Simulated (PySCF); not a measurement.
1,3-dioxetane-2-carbaldehyde (C3H4O3), SMILES O=CC1OCO1. Atoms are numbered in the order given.

```xyz
10

O     -2.4185     0.0383     0.0000
C     -1.2966    -0.3938     0.0000
C     -0.0501     0.4880     0.0000
O      0.8515     0.1097     1.0318
C      1.7532    -0.2751     0.0000
O      0.8515     0.1097    -1.0318
H     -1.0591    -1.4932     0.0000
H     -0.3287     1.5619     0.0000
H      2.6915     0.3153     0.0000
H      1.9809    -1.3598     0.0000
```
Charge 0, spin multiplicity 1.

Geometry: r2SCAN-D4/def2-SVP. The values are those of a single conformer.

Method: PBE/pcSseg-1 run with PySCF.

GIAO shieldings, no solvent; atoms alike by connectivity are averaged. δ = σ(ref) − σ: ¹⁷O against H2O (σ = 334.3 ppm); ¹³C against TMS (σ = 182.0 ppm); ¹H against TMS (σ = 31.49 ppm), references at their B3LYP-D3(BJ)/def2-TZVP geometries, non-relativistic.

**Question.** Estimate the chemical shifts. (The exact figures need the calculation; the answer reports its results.)

**Answer.** 
```
nucleus    atoms  count  δ (ppm)
-------  -------  -----  -------
¹⁷O           O1      1    709.5
¹⁷O       O4, O6      2     77.6
¹³C           C2      1    198.8
¹³C           C3      1    119.3
¹³C           C5      1    118.6
¹H            H7      1    10.41
¹H       H9, H10      2     6.96
¹H            H8      1     5.87
```
